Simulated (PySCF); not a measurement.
Po⁵⁴⁺: ionisation energy

Po⁵⁴⁺ [Ar] 3d10 4s2 → Po⁵⁵⁺ [Ar] 3d10 4s1 [4s1/2^1, M_J = 1/2], as a difference of total energies. Calculation: PySCF 2.14, in an even-tempered Gaussian basis (16 s from 8.6 bohr⁻², ratio 2.8; 13 p from 11 bohr⁻², ratio 2.8; 8 d from 20 bohr⁻², ratio 2.8; 4 f from 45 bohr⁻², ratio 3); the two-component X2C-1e Hamiltonian. Correlated levels: [Ne] frozen; the 72 highest virtual spinors dropped. "Screened" scales the spin-orbit matrix elements by Boettger's factors to mimic the two-electron term; Breit and QED terms are absent.

```csv
method,ionisation energy (eV)
GHF (spin-free),3429.5
GMP2 (spin-free),3432.2
GHF (screened spin-orbit),3428.8
GMP2 (screened spin-orbit),3431.7
```

Problem. How much does correlation contribute at GMP2 (screened spin-orbit)?

Solution. 3431.7 − (3428.8) = 2.9 eV, measured against GHF (screened spin-orbit).

Breit and QED terms and the two-electron picture change are absent.

For comparison: 3450 ± 5 eV (theoretical estimate listed by NIST; NIST Atomic Spectra Database, ionization energies).
